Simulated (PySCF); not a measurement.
Results of a calculation; reference values are marked as such.
**SiGeH4NClF**

The system: SiGeH4NClF, a small molecule (built as: Ge site whose three back bonds go to SiH3, F, Cl; end group NH); neutral, doublet. The structure, one conformer, was relaxed in the gas phase by PBE0-D3(BJ)/def2-SVP. No frequency run checks that it is a minimum.

SMILES: [NH][Ge]([F])([SiH3])[Cl]

```csv
atom,x (Å),y (Å),z (Å)
Ge1,-0.720,-0.360,-0.060
Si2,1.564,0.256,0.177
F3,-0.940,-1.366,-1.472
Cl4,-1.334,-1.561,1.623
N5,-1.915,1.048,-0.126
H6,2.364,-1.001,0.195
H7,1.691,0.988,1.468
H8,1.963,1.124,-0.967
H9,-2.628,0.849,-0.846
```

EPR values by unrestricted B3LYP, IGLO-III on Cl F N Si, def2-TZVP-core on Ge, pcH-1 on H (-core: s and p functions uncontracted, three tight s functions added).

**Question.** Predict g and the largest hyperfine couplings. Where does the spin sit?

**Answer.** g = 1.9986, 2.0034, 2.0075. The spin sits on N5 (101 %, bonded to 1 Ge + 1 H) by Mulliken populations.
```tsv
atom	isotope	isotropic (MHz)	dipolar, principal values (MHz)
N5	14N	27.0	-42.2, -40.7, 82.9
H9	1H	-57.1	-51.0, -8.7, 59.7
Cl4	35Cl	7.4	-9.3, -8.9, 18.2
F3	19F	-15.6	-8.3, -2.2, 10.5
Ge1	73Ge	16.1	-1.1, 0.0, 1.1
Si2	29Si	-7.2	-3.1, 1.5, 1.6
```

**Question.** How do the isotropic couplings move with BHandHLYP?

**Answer.** N5 27.0 to 36.6 MHz, H9 -57.1 to -66.0 MHz, Cl4 7.4 to 7.8 MHz, F3 -15.6 to -16.5 MHz.

Hyperfine couplings lack scalar relativity, which matters from Cu on.

The 2 runs behind this took 6 min in all, one thread each of Arm Neoverse V1 on a shared host, launched as `OMP_NUM_THREADS=1 python cluster_run.py task.json out`.
